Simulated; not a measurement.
Species: Zn. Configuration: [Ar] 3d10 4s2 (the NIST ground configuration).

All-electron calculation, scalar-relativistic Kohn-Sham, PBEsol, spin-polarised, spherical densities, point nucleus. Program: a radial shooting solver on a logarithmic mesh with Libxc functionals.

Energy parts (Ry):
total: -3589.20173
kinetic: 3645.97289
electron-nucleus: -8652.16319
Hartree: 1557.12316
exchange-correlation: -140.13459

Orbitals (lengths in bohr, moments of r in powers of bohr; r(max) is where P^2 peaks):
orbital	occ.	eigenvalue (Ry)	<r^2>	r(max)
1s	2	-699.5045	0.003409	0.03293
2s	2	-85.05837	0.06045	0.1894
2p	6	-73.75332	0.04825	0.1521
3s	2	-9.47567	0.5371	0.5883
3p	6	-6.11920	0.6024	0.5922
3d	10	-0.74740	1.133	0.5654
4s	2	-0.44086	8.202	2.090
4p	0	-0.07904	22.87	3.046

The highest occupied level is 4s at -5.998 eV. For comparison, the ionisation energy in NIST's Atomic Spectra Database is 9.394 eV (measured). In exact Kohn-Sham theory the highest level is minus the ionisation energy, but local and semilocal functionals leave it too shallow, through self-interaction and a potential that decays too fast; potentials with the right tail come closer. Summed over all electrons, <r^2> = 32.84 bohr^2, which gives a Langevin (diamagnetic) susceptibility term of -26 x 10^-6 cm^3/mol.

Cost: the run behind this took 0.2 s of wall time on one thread (processor not recorded).
